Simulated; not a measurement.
An input meant for C2H6Na2⁻, that is (NaMe)2 ring with one electron more (charge -1, doublet).

```yaml
crystal:
  periodic: [false, false, false]
  atoms:
    - {symbol: Na, position_ang: [-1.361198, 0.029607, -0.114678]}
    - {symbol: C, position_ang: [-0.189160, -0.027487, 2.149585]}
    - {symbol: Na, position_ang: [1.272844, 0.038665, 0.004918]}
    - {symbol: C, position_ang: [-0.035323, -0.086226, -2.008121]}
    - {symbol: H, position_ang: [-0.276564, 1.012243, 2.512229]}
    - {symbol: H, position_ang: [-0.976141, -0.604896, 2.545932]}
    - {symbol: H, position_ang: [0.809273, -0.351174, 2.452473]}
    - {symbol: H, position_ang: [1.224204, -0.460651, -2.672828]}
    - {symbol: H, position_ang: [-0.780999, -0.755056, -2.427074]}
    - {symbol: H, position_ang: [0.131918, 0.955695, -2.541405]}
basis:
  gaussian: {orbitals: aug-cc-pVDZ}
total_charge: -1
magnetization: {spin_polarized: true, initial_magnetization: 1}
hamiltonian: {xc: {name: revPBE}, dispersion: d4}
scf: {omitted_lower_state_checks: [starts]}
relax: {f_tol: 0.0001, max_steps: 2}
output: {forces: true}
```

```sh
$ dft run in.yaml --threads 4 --pin off --events-out ev --progress --plain --max-ram 3916MiB
```

Output, abridged:

```
Functional definition: revPBE
1478 factors; their error is unknown
mean field evaluation 1: about -10983.4773 eV, gradient 5.2e1 eV
mean field evaluation 2: about -10785.7249 eV, gradient 1.1e2 eV
mean field evaluation 4: about -10981.6561 eV, gradient 4.2e1 eV
mean field evaluation 8: about -10999.7378 eV, gradient 5.8e-1 eV
mean field evaluation 16: about -10999.6456 eV, gradient 3.5e-2 eV
mean field evaluation 32: about -10999.6456 eV, gradient 1.3e-5 eV
mean field -10999.64562679 eV, -404.2295209568 hartree, gradient 8.2e-6 eV, S^2 0.750222; 0 other end points of the search recorded, 0 dependent functions left out
reference -10999.64569764 eV, -404.2295235607 hartree; 21, 20 occupied and 133, 134 virtual orbitals, 1478 factors
relax step   1: F+E_penalty+E_count = -11000.26895722 eV  Δ(F+E_penalty+E_count) = +0.000e0 eV  max|allowed force component| = 4.654e0 eV/Å  Δτ_max = 0.0000 Å  (68 SCF iters, accepted)
1478 factors; their error is unknown
mean field -11000.77353971 eV, -404.2709709922 hartree, gradient 6.0e-6 eV, S^2 0.750147; 0 other end points of the search recorded, 0 dependent functions left out
reference -11000.77361015 eV, -404.2709735810 hartree; 21, 20 occupied and 133, 134 virtual orbitals, 1478 factors
relax step   2: F+E_penalty+E_count = -11001.34070736 eV  Δ(F+E_penalty+E_count) = -1.072e0 eV  max|allowed force component| = 2.269e0 eV/Å  Δτ_max = 0.1920 Å  (77 SCF iters, accepted)
Error: geometry relaxation did not converge after 2 steps: max|allowed force component| = 2.27e0 eV/Å (threshold 1.0e-4). Raise `relax.max_steps` over both its present limit and 2, loosen `relax.f_tol`, or start from a geometry closer to equilibrium. Where this run's directory can be resumed (`checkpoint.write`), a resume goes on for up to `relax.max_steps` more
```

In this input the relaxation is allowed too few steps for its threshold. The SCF steps converged, but the relaxation ran out of steps.

Timing: the calculation behind this (10 atoms in its input) lasted 30 s of wall time on 4 threads of Intel Xeon at 2.5 GHz. The host was shared, and the program was a development build.
